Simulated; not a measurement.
The cluster Zr₂Si₂. Charge 0, multiplicity 1. Geometry relaxed at B3LYP-D4/def2-SVP.

```csv
atom,x (Å),y (Å),z (Å)
Zr1,-0.101,0.801,1.405
Zr2,1.206,-1.048,-0.271
Si3,-1.294,-0.861,-0.059
Si4,0.190,1.108,-1.075
```

In the def2 sets Zr takes a core potential; there is no spin–orbit coupling. The restricted singlet is unstable towards broken spin symmetry at other levels; at B3LYP-D4/def2-SVP this wasn't settled. At PBE0-D4/def2-TZVP a quintet of charge 0 lies 0.08 eV below the restricted singlet, each at its own geometry. The structure comes from a short search, and lower isomers may exist.

(1) Estimate the harmonic wavenumbers at RKS B3LYP-D4/def2-SVP (unscaled). Is this a minimum?

## Answers

(1) 178, 214, 254, 312, 348, 413 cm⁻¹. Yes, no mode is imaginary beyond noise. Zero-point energy 10.3 kJ/mol. It took 64 s on 2 threads of Arm Neoverse V1 on a shared host.
